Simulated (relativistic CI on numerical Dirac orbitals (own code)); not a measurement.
## Electric-dipole lines of Cm LXII

These numbers are calculated, not measured: Dirac-Coulomb-Breit CI, separate exchange-only KLI orbitals for each configuration, a model potential for QED, unscaled Slater integrals (own radial code, finite nucleus).

CI space (outside the closed core [Ar] 3d10): 4s2 4p5, 4s2 4p4 4d, 4s 4p6, 4s2 4p4 4f, 4s 4p5 4d, 4s 4p5 4f, 4s2 4p3 4d 4f, 4s 4p4 4d2, 4p6 4d, 4p6 4f, 4s 4p4 4f2, 4p5 4d2, 4p4 4d3, 4p4 4d2 4f. Double excitations out of closed p, d and f shells are left out; levels of such configurations are missing from the list, as are those of other unlisted configurations, and high levels can miss mixing partners.

| λ vac (Å) | Lower | Upper | A (s⁻¹) | log gf | S velocity/length |
| --- | --- | --- | --- | --- | --- |
| 19.192 | 4s2 4p5 2P°_3/2 [1] | 4s2 4p4 4d 2P_1/2 [33] | 1.70e+13 | 0.27 | 0.89 |
| 19.244 | 4s2 4p5 2P°_3/2 [1] | 4s2 4p4 4d 2P_3/2 [32] | 1.09e+13 | 0.38 | 0.85 |
| 19.287 | 4s2 4p5 2P°_3/2 [1] | 4s2 4p4 4d 2D_5/2 [31] | 1.09e+13 | 0.56 | 0.90 |
| 19.423 | 4s2 4p5 2P°_1/2 [13] | 4s2 4p4 4d 2D_3/2 [151] | 8.29e+12 | 0.27 | 0.89 |
| 21.069 | 4s2 4p4 4d 4D_3/2 [2] | 4s 4p5 4d 2P°_1/2 [48] | 5.12e+12 | -0.17 | 1.05 |
| 21.116 | 4s2 4p4 4d 2F_7/2 [7] | 4s 4p5 4d 2F°_7/2 [84] | 2.16e+12 | 0.06 | 1.08 |
| 21.166 | 4s2 4p4 4d 4D_5/2 [3] | 4s 4p5 4d 2D°_3/2 [50] | 4.89e+12 | 0.12 | 1.05 |
| 21.178 | 4s2 4p4 4d 4F_9/2 [8] | 4s 4p5 4d 2F°_7/2 [84] | 5.38e+12 | 0.46 | 1.05 |
| 21.261 | 4s2 4p4 4d 4P_1/2 [4] | 4s 4p5 4d 2P°_1/2 [48] | 4.95e+12 | -0.17 | 1.05 |
| 21.285 | 4s2 4p4 4d 2F_7/2 [5] | 4s 4p5 4d 2F°_5/2 [49] | 6.90e+12 | 0.45 | 1.06 |
| 21.594 | 4s2 4p4 4d 2D_5/2 [12] | 4s 4p5 4d 2P°_3/2 [96] | 6.72e+12 | 0.27 | 1.08 |
| 21.657 | 4s2 4p4 4d 2D_5/2 [10] | 4s 4p5 4d 2D°_5/2 [85] | 5.80e+12 | 0.39 | 1.11 |
| 21.740 | 4s2 4p4 4d 2P_1/2 [9] | 4s 4p5 4d 2D°_3/2 [83] | 3.84e+12 | 0.04 | 1.07 |
| 21.754 | 4s2 4p4 4d 2D_3/2 [6] | 4s 4p5 4d 2D°_3/2 [50] | 4.29e+12 | 0.08 | 1.12 |
| 21.794 | 4s2 4p4 4d 2D_3/2 [6] | 4s 4p5 4d 2F°_5/2 [49] | 2.88e+12 | 0.09 | 1.09 |
| 21.809 | 4s2 4p4 4d 2F_7/2 [7] | 4s 4p5 4d 4D°_7/2 [82] | 1.69e+12 | -0.02 | 1.07 |
| 21.849 | 4s2 4p4 4d 4D_3/2 [2] | 4s 4p5 4d 4D°_5/2 [44] | 1.39e+12 | -0.22 | 1.06 |
| 21.875 | 4s2 4p4 4d 4F_9/2 [8] | 4s 4p5 4d 4D°_7/2 [82] | 1.65e+12 | -0.02 | 1.08 |
| 21.944 | 4s2 4p4 4d 2F_7/2 [7] | 4s 4p5 4d 2D°_5/2 [80] | 4.03e+12 | 0.24 | 1.09 |
| 22.042 | 4s2 4p4 4d 4D_5/2 [3] | 4s 4p5 4d 4D°_5/2 [44] | 3.31e+12 | 0.16 | 1.07 |
| 22.058 | 4s2 4p4 4d 4D_3/2 [2] | 4s 4p5 4d 4P°_3/2 [43] | 1.75e+12 | -0.29 | 1.06 |
| 22.086 | 4s2 4p4 4d 2F_7/2 [5] | 4s 4p5 4d 4F°_7/2 [45] | 3.91e+12 | 0.36 | 1.12 |
| 22.391 | 4s2 4p5 2P°_3/2 [1] | 4s 4p6 2S_1/2 [14] | 4.64e+12 | -0.16 | 1.07 |
| 22.418 | 4s2 4p4 4d 4F_9/2 [8] | 4s 4p5 4d 4F°_9/2 [75] | 3.56e+12 | 0.43 | 1.13 |
| 22.457 | 4s2 4p4 4d 2D_5/2 [12] | 4s 4p5 4d 2F°_7/2 [84] | 2.14e+12 | 0.11 | 1.16 |
| 34.296 | 4s 4p6 2S_1/2 [14] | 4s 4p5 4d 2P°_3/2 [96] | 2.13e+12 | 0.18 | 0.90 |
| 34.527 | 4s2 4p4 4d 2F_7/2 [5] | 4s2 4p4 4f 2G°_9/2 [19] | 9.93e+11 | 0.25 | 1.22 |
| 34.538 | 4s2 4p4 4d 4D_5/2 [3] | 4s2 4p4 4f 4F°_7/2 [17] | 6.88e+11 | -0.01 | 1.17 |
| 34.560 | 4s2 4p4 4d 4D_3/2 [2] | 4s2 4p4 4f 2F°_5/2 [15] | 4.96e+11 | -0.27 | 1.13 |
| 34.579 | 4s2 4p4 4d 2D_3/2 [6] | 4s2 4p4 4f 2F°_5/2 [21] | 8.11e+11 | -0.06 | 1.16 |
| 35.491 | 4s2 4p5 2P°_1/2 [13] | 4s2 4p4 4d 2P_1/2 [41] | 3.59e+12 | 0.13 | 0.76 |
| 36.092 | 4s2 4p5 2P°_1/2 [13] | 4s2 4p4 4d 2D_3/2 [40] | 2.60e+12 | 0.31 | 0.80 |
| 36.350 | 4s2 4p5 2P°_3/2 [1] | 4s2 4p4 4d 2D_5/2 [12] | 2.28e+12 | 0.43 | 0.82 |
| 36.351 | 4s2 4p4 4f 2F°_7/2 [28] | 4s2 4p3 4d 4f 2G_9/2 [126] | 1.27e+12 | 0.40 | 0.73 |
| 36.390 | 4s2 4p4 4f 2G°_9/2 [19] | 4s2 4p3 4d 4f 2H_11/2 [110] | 1.82e+12 | 0.64 | 0.76 |
| 36.463 | 4s2 4p4 4f 4F°_7/2 [17] | 4s2 4p3 4d 4f 4F_9/2 [105] | 9.40e+11 | 0.27 | 0.77 |
| 36.510 | 4s2 4p4 4f 2G°_9/2 [23] | 4s2 4p3 4d 4f 4G_11/2 [120] | 9.04e+11 | 0.34 | 0.77 |
| 36.834 | 4s2 4p4 4f 4G°_11/2 [24] | 4s2 4p3 4d 4f 4H_13/2 [119] | 1.42e+12 | 0.61 | 0.77 |
| 36.932 | 4s2 4p5 2P°_3/2 [1] | 4s2 4p4 4d 2P_3/2 [11] | 1.66e+12 | 0.13 | 0.72 |
| 37.080 | 4s2 4p4 4f 4F°_7/2 [17] | 4s2 4p3 4d 4f 2F_7/2 [102] | 8.00e+11 | 0.12 | 0.75 |
| 38.238 | 4s2 4p4 4f 2F°_7/2 [30] | 4s2 4p3 4d 4f 2G_9/2 [124] | 9.97e+11 | 0.34 | 0.81 |
| 38.651 | 4s2 4p4 4f 2G°_9/2 [23] | 4s2 4p3 4d 4f 4G_11/2 [107] | 6.28e+11 | 0.23 | 0.82 |
| 40.379 | 4s2 4p4 4d 2F_7/2 [7] | 4s2 4p4 4f 2G°_9/2 [23] | 5.67e+11 | 0.14 | 1.20 |
| 40.384 | 4s2 4p4 4d 4F_9/2 [8] | 4s2 4p4 4f 4G°_11/2 [24] | 6.80e+11 | 0.30 | 1.24 |
| 40.550 | 4s2 4p4 4d 2D_5/2 [10] | 4s2 4p4 4f 2F°_7/2 [30] | 5.58e+11 | 0.04 | 1.20 |

Terms are leading LS components. Brackets give the number of a level in order of energy, since labels repeat. The list gives strong lines, with weight on those to low levels, among the lowest 200 of 2463 levels, so that lines to higher ones, which can be the strongest, are missing. Levels whose partners in the same complex of configurations lie outside the list can be far off, and so can their lines. Rates are taken at the computed energies, electric ones in the length gauge. A velocity-to-length ratio far from 1 marks an uncertain rate.

At this charge energies of transitions that change n are usually good to better than 1 %, and those within a shell (Δn = 0) to a few per cent.

LS names give the leading component of a level, which can be under half, so a name can repeat, a term be missing and a line seem to break the LS rules.

Cost: the run behind this took 1.9 s on one thread of Intel Xeon Platinum 8375C (Ice Lake). The host was shared with other jobs.
